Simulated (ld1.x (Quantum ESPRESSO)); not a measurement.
## Te (Z = 52): PAW pseudisation with revPBE, scalar-relativistic reference atom.

* Element: tellurium (Te)
* Generator: ld1.x (Quantum ESPRESSO) 7.5
* Type: PAW
* Functional: revPBE
* Relativity: scalar-relativistic
* Frozen core: [Ar] 3d10 4s2
* Valence charge: 22
* Reference configuration: 4p6 4d10 5s2 5p4
* Partial waves: 5s (bound): rcut 1.85, rcutus 2.05 bohr; 5s channel at -0.7 Ry: rcut 1.85, rcutus 2.05 bohr; 4p (bound): rcut 1.40, rcutus 1.75 bohr; 5p (bound): rcut 1.40, rcutus 1.75 bohr; 4d (bound): rc 0.40 bohr; 4d channel at -0.85 Ry: rc 0.40 bohr
* Local potential: all-electron potential smoothed inside 1.45 bohr (lloc = -2)
* Core correction: a·sin(br)/r model core, default radius (ld1.x builds one for every PAW set, though the input has nlcc=.false.)
* Augmentation charge: PSQ, radius 0.40 bohr

All-electron outer shells of the reference configuration (revPBE, scalar-relativistic, ld1.x):

```json
{"shell": "3d", "level (eV)": "-560.00", "outermost node (bohr)": "–", "outermost maximum (bohr)": "0.24"}
{"shell": "4s", "level (eV)": "-164.40", "outermost node (bohr)": "0.38", "outermost maximum (bohr)": "0.70"}
{"shell": "4p", "level (eV)": "-114.40", "outermost node (bohr)": "0.38", "outermost maximum (bohr)": "0.74"}
{"shell": "4d", "level (eV)": "-41.63", "outermost node (bohr)": "0.36", "outermost maximum (bohr)": "0.81"}
{"shell": "5s", "level (eV)": "-15.05", "outermost node (bohr)": "0.91", "outermost maximum (bohr)": "1.80"}
{"shell": "5p", "level (eV)": "-5.91", "outermost node (bohr)": "1.00", "outermost maximum (bohr)": "2.17"}
```

Does the generator finish with these settings?

No. ld1.x (Quantum ESPRESSO) 7.5 stopped with "invmat: error in DGETRF": a PAW channel has rcut = rcutus, so it is not pseudised and its block of the matrix B = ⟨φ|χ⟩ is zero.

Timing: the calculation behind this lasted 0.65 s of wall time on one thread (processor not recorded).
